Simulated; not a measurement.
Isolated molecules relaxed with PBE0-D4/def2-TZVP; ΔE leaves out vibrations. CCSD(T)/CBS is the MP2 limit (def2-TZVPP, def2-QZVPP) plus CCSD(T) − MP2 in def2-TZVPP, frozen cores. Functionals use def2-TZVPP. Each species was taken in one conformer, which may not be the lowest.

`CBC(C)N` → `CC(C)BN`  (isomerisation)

(1) Is it downhill or uphill in electronic energy at CCSD(T)/CBS, and by how much? (Estimate.)

(2) What do these levels give: PBE-D4, r2SCAN-D4, PBE0-D4, PBE0, SCS-MP2/def2-TZVPP, HF/CBS(def2)? (Estimate.)

Largest T1 diagnostic among the species: 0.010.

Answers

(1) The program gave: Downhill: ΔE = -39.2 kcal/mol.

(2) The calculation gave: PBE-D4 -38.3, r2SCAN-D4 -38.7, PBE0-D4 -38.5, PBE0 -38.6, SCS-MP2/def2-TZVPP -40.0, HF/CBS(def2) -38.4 kcal/mol.

In def2-TZVPP, CCSD(T) changes the Hartree–Fock value by −1.1 kcal/mol (the triples alone add −0.3 kcal/mol) and MP2 changes it by −2.0 kcal/mol.

Wall-clock times of runs on species here (15 atoms): PBE-D4/def2-TZVPP single point (2 runs), 3 to 3.4 s each; CCSD(T)/def2-TZVPP single point (2 runs), 14 to 15 min each. They ran on 4 threads of Arm Neoverse V1. The hosts were shared, so the times are rough. The program was a development build.
